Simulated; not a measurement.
Start from `N[C](O)(F)[GeH3]` and change one atom or group to get `NC(O)(F)[SiH2]O`.

PBE0-D4/def2-TZVP geometries, multiplicity 1. Each molecule was computed in one conformer, which needn't be the lowest.

Scalar relativity is left out up to krypton.

```
                                        property  `N[C](O)(F)[GeH3]`
             HOMO energy (B3LYP/def2-TZVPP) / eV               -7.43
           HOMO–LUMO gap (B3LYP/def2-TZVPP) / eV                7.66
               LUMO energy (PBE/def2-TZVPP) / eV               -0.23
         HOMO–LUMO gap (ωB97M-V/def2-TZVPP) / eV               12.05
size of the dipole moment (B3LYP/def2-TZVPP) / D                2.31
            HOMO–LUMO gap (PBE0/def2-TZVPP) / eV                8.26
```

Task: Give the same properties after the change, and the shifts. (Estimate.)

Result: the program gave:
| property | `NC(O)(F)[SiH2]O` | shift |
| --- | --- | --- |
| HOMO energy (B3LYP/def2-TZVPP) / eV | -7.38 | 0.05 |
| HOMO–LUMO gap (B3LYP/def2-TZVPP) / eV | 7.03 | -0.63 |
| LUMO energy (PBE/def2-TZVPP) / eV | -0.91 | -0.68 |
| HOMO–LUMO gap (ωB97M-V/def2-TZVPP) / eV | 11.50 | -0.55 |
| size of the dipole moment (B3LYP/def2-TZVPP) / D | 1.30 | -1.01 |
| HOMO–LUMO gap (PBE0/def2-TZVPP) / eV | 7.55 | -0.71 |

With PBE0 the HOMO rises by 0.06 eV and the LUMO falls by 0.65 eV, so the gap narrows by about 0.71 eV. PBE moves the HOMO by 0.06 eV and ωB97M-V by 0.06 eV. Dipoles are sizes alone; their direction can turn.

B3LYP here is the variant with VWN-RPA as its local correlation; programs differ in this.

Positive LUMOs are unbound, so they and the gaps depend on the basis.

Wall-clock times of runs on species here (11 to 12 atoms): PBE0-D4/def2-TZVPP single point (2 runs), 3.5 to 8 s each; wB97M-V/def2-TZVPP single point (2 runs), 14 to 23 s each; PBE0-D4/def2-TZVP relaxation (2 runs), 41 s to 1.8 min each. They ran on 4 threads of Arm Neoverse V1 or Intel Xeon at 2.5 GHz. The hosts were shared with other jobs. The program was a development build.
